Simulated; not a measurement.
`F[CH]([SiH3])[ZnH]` + `C[SiH2]O` → `C[SiH2][O][ZnH]` + `FC[SiH3]` at 400 K and 1 bar (ligand exchange at a Zn–C bond).

Isolated molecules relaxed with PBE0-D4/def2-TZVP; ΔE leaves out vibrations. CBS: MP2 limit from def2 TZ/QZ plus the TZ coupled-cluster correction, frozen cores. This one scheme is used for every species. Scalar relativity is left out up to krypton. One conformer a species, not always the lowest.

```csv
species,CCSD(T)/CBS energy (Eh),H − E (kJ/mol),S (J/(mol·K))
`F[CH]([SiH3])[ZnH]`,-2208.26193,161.5,375.5
`C[SiH2]O`,-405.96945,203.1,323.7
`C[SiH2][O][ZnH]`,-2184.36423,202.0,395.7
`FC[SiH3]`,-429.90570,165.5,311.5
```

H − E and S are ideal-gas, rigid-rotor, harmonic terms from PBE0-D4/def2-TZVP, for one conformer and one mirror image of each species. 1 Eh = 2625.50 kJ/mol, R = 8.31446 J/(mol·K).

Question: By hand: ΔE, ΔH, ΔS and ΔG.

Answer: ΔE = (-2184.36423) + (-429.90570) − (-2208.26193) − (-405.96945) = -0.03855 Eh = -101.2 kJ/mol. Δ(H − E) = 202.0 + 165.5 − 161.5 − 203.1 = 2.9, so ΔH = -98.3 kJ/mol. ΔS = 395.7 + 311.5 − 375.5 − 323.7 = 8.0 J/(mol·K). ΔG = -98.3 − 400 × (8.0)/1000 = -101.5 kJ/mol.

Question: By hand: the equilibrium constant, and the temperature at which ΔG would vanish if ΔH and ΔS stayed fixed.

Answer: log₁₀ K = −ΔG/(RT ln 10) = 13.3. ΔH and −TΔS have one sign here, so there is no such temperature.

The number of gas molecules stays the same, so ΔS is small and ΔH decides. A doubt of 5 kJ/mol in ΔE shifts log₁₀ K by 0.7 here. Other conformers and mirror images would add mixing entropy, several J/(mol·K) or more a flexible species. Modes under 60 cm⁻¹, often nearly free rotors, make the harmonic entropy too high. These are equilibria of isolated gas molecules and say nothing of rates. Largest T1 diagnostic: 0.015 (customary marks: 0.02 for closed shells, 0.045 for open ones).

ΔS is within the doubt of such terms, so its sign, and with it that verdict, could turn.

Wall times of runs on species here (8 to 10 atoms): PBE0-D4/def2-TZVP relaxation (4 runs), 13 to 55 s each on 2 to 4 threads, plus one NVIDIA H100 GPU for one of the runs; PBE0-D4/def2-TZVP vibrational analysis (4 runs), 55 s to 2.3 min each on 2 to 4 threads, plus one NVIDIA H100 GPU for one of the runs. They ran on AMD EPYC 7R13 or Arm Neoverse V2 (where recorded). Some hosts and some GPUs were shared, and the program was a development build.
